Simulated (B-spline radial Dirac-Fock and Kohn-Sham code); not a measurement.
## Binding energies of Cf at several levels of theory

System: the Cf atom, 1s2 2s2 2p6 3s2 3p6 3d10 4s2 4p6 4d10 4f14 5s2 5p6 5d10 5f10 6s2 6p6 7s1 7p1 (an excited configuration).

The density-functional columns are spherical, spin-unpolarised Dirac-Kohn-Sham results without Breit or QED terms: −ε is minus the orbital energy of the initial state and ΔSCF the difference of two total energies. The reference in the last column comes from ΔSCF Dirac-Fock with Breit, self-energy and vacuum polarisation, finite nucleus, configuration average. All numbers are from a radial finite-basis atomic code, in eV; a selection of levels is shown. For the 1s level of heavy atoms much of the gap between ΔSCF and the reference is the Breit and QED part, -921.6 eV here; for other levels the error of the functional can be larger.

```
     level    LDA −ε  LDA ΔSCF  Dirac-Fock
    K (1s)  135011.8  135866.9    134941.2
   L1 (2s)   25843.6   26007.6     26025.4
L2 (2p1/2)   25018.3   25236.8     25113.7
L3 (2p3/2)   19758.0   19918.9     19911.5
   M1 (3s)    6653.8    6701.2      6774.2
M2 (3p1/2)    6267.6    6319.8      6360.1
M3 (3p3/2)    5035.7    5078.6      5131.9
M4 (3d3/2)    4421.3    4474.2      4491.9
M5 (3d5/2)    4180.8    4230.6      4255.0
   N1 (4s)    1755.6    1774.9      1826.7
N2 (4p1/2)    1576.4    1595.9      1635.8
N3 (4p3/2)    1244.9    1261.9      1302.7
N4 (4d3/2)     959.5     976.9      1001.8
N5 (4d5/2)     900.0     916.7       942.0
N6 (4f5/2)     523.7     541.6       544.0
N7 (4f7/2)     507.4     525.0       528.2
   O1 (5s)     401.2     410.0       427.5
O2 (5p1/2)     327.8     336.4       348.3
O3 (5p3/2)     243.0     250.8       265.2
O4 (5d3/2)     135.2     142.5       147.1
O5 (5d5/2)     122.6     129.7       134.6
 O6,7 (5f)      5.85     11.59        8.30
P2 (6p1/2)     36.20     41.42       40.24
P3 (6p3/2)     23.19     27.91       26.76
   Q1 (7s)      5.26      7.87        6.70
 Q2,3 (7p)      1.80      3.56        3.06
```

Values without a named source are computed, but for edge energies of neutral atoms, which are taken from tables.
